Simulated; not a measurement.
# Ligand exchange: C3H6S + Si(CH3)(SiH3)F2 → C2H6SSi + Si(CH3)2F2

Species: C3H6S ((methylthio)ethene) `C=CSC`, singlet; Si(CH3)(SiH3)F2, singlet; C2H6SSi `C=CS[SiH3]`, singlet; Si(CH3)2F2 (difluorodimethylsilane), singlet. The partners trade CH3 for SiH3: S–CH3 and Si–SiH3 bonds give way to S–SiH3 and Si–CH3.

Shapes, held fixed at every level: PBE0-D4/def2-TZVP. Flexible molecules stand in one conformer, not always the lowest. Programs: an electronic-structure code. The zero-point and thermal change to 298 K, harmonic and unscaled (PBE0-D4/def2-TZVP), is -0.5 kJ/mol.

```tsv
level	kind	ΔH(298 K) (kJ/mol)	less CCSD(T)/CBS estimate
HF/def2-SVP	Hartree–Fock	-131.4	-6.0
SPW92/def2-TZVPP	LDA	-111.1	+14.3
B3LYP-D4/def2-TZVPP	global hybrid	-118.4	+7.0
B2PLYP/def2-TZVPP	double hybrid	-123.4	+2.0
CCSD(T)/def2-SVP	coupled cluster or CI	-121.2	+4.2
CCSD/def2-SVP	coupled cluster or CI	-122.9	+2.5
CCSD(T)/def2-TZVPP	coupled cluster or CI	-124.8	+0.6
CCSD(T)/CBS estimate	coupled cluster or CI	-125.4	0.0
```

The highest level, CCSD(T)/CBS estimate, gives ΔH(298 K) = -125.4 kJ/mol; the levels span -131.4 to -111.1. The column of differences is taken from that level and isn't an error. No measured value is set beside it here. The CBS estimate extrapolates MP2 from def2-TZVPP and def2-QZVPP and adds CCSD(T) − MP2 in the triple-zeta set, cores frozen.

Run times: 24 of the runs behind this (inputs of 10 to 11 atoms) took 1.1 s to 3.6 min of wall time each (median 5.5 s), on 2 to 4 threads of Arm Neoverse V1 or Arm Neoverse V2 (where recorded). Some hosts were shared with other jobs. The program was a development build.
